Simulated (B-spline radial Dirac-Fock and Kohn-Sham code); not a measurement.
# Binding energies of Ru³⁺

System: ruthenium as Ru³⁺, configuration [Kr] 4d5, inside a Watson sphere of charge -3 and radius 2.4 Å (a model of the Madelung potential; inside it an electron's potential energy is raised by 18.0 eV); nuclear rms radius 4.4809 fm (A = 102).

Input of the calculation (task.json; shells as n, l, electrons):

```json
{"items": [{
  "Z": 44,
  "q": 3,
  "cfg": [[1, 0, 2], [2, 0, 2], [2, 1, 6], [3, 0, 2], [3, 1, 6], [3, 2, 10], [4, 0, 2], [4, 1, 6], [4, 2, 5]],
  "A": 102,
  "rrms": 4.4809,
  "watson": [-3, 2.4],
  "do": ["binding"]
}]}
```

Launch: `python xray_run.py task.json out`

Model: ΔSCF Dirac-Fock with Breit, self-energy and vacuum polarisation, finite nucleus, configuration average. Program: a radial finite-basis atomic code. No correlation. Energies are counted from the vacuum level.

All terms are in eV, carry their sign (relaxation lowers the binding energy) and add up to the binding energy; ⟨r⟩ is the mean radius of the orbital in the initial state.

```csv
subshell,−ε (Koopmans),relaxation,Breit,QED,binding energy,⟨r⟩ (bohr)
1s,22268.7,-58.56,-42.15,-21.11,22146.9,0.033
2s,3296.6,-29.79,-3.64,-2.50,3260.6,0.145
2p1/2,3037.2,-32.83,-6.21,0.23,2998.4,0.124
2p3/2,2905.5,-31.98,-4.11,-0.04,2869.4,0.128
3s,629.8,-10.75,-0.46,-0.47,618.1,0.400
3p1/2,527.8,-11.04,-0.85,0.04,515.9,0.394
3p3/2,504.6,-10.71,-0.48,0.00,493.4,0.404
3d3/2,325.3,-11.85,-0.20,0.05,313.3,0.381
3d5/2,320.9,-11.70,-0.04,0.03,309.2,0.384
4s,110.8,-2.35,-0.06,-0.08,108.3,1.017
4p1/2,77.31,-2.05,-0.11,0.01,75.15,1.096
4p3/2,73.64,-1.93,-0.05,0.00,71.65,1.122
4d,26.08,-1.10,0.01,0.00,24.98,1.439
```

For the deepest level, K (1s), the Breit terms make up -0.190 % of the binding energy, QED -0.095 % and orbital relaxation -0.264 %.

Spin-orbit splittings: 2p 129.0 eV, 3p 22.48 eV, 3d 4.15 eV, 4p 3.50 eV.
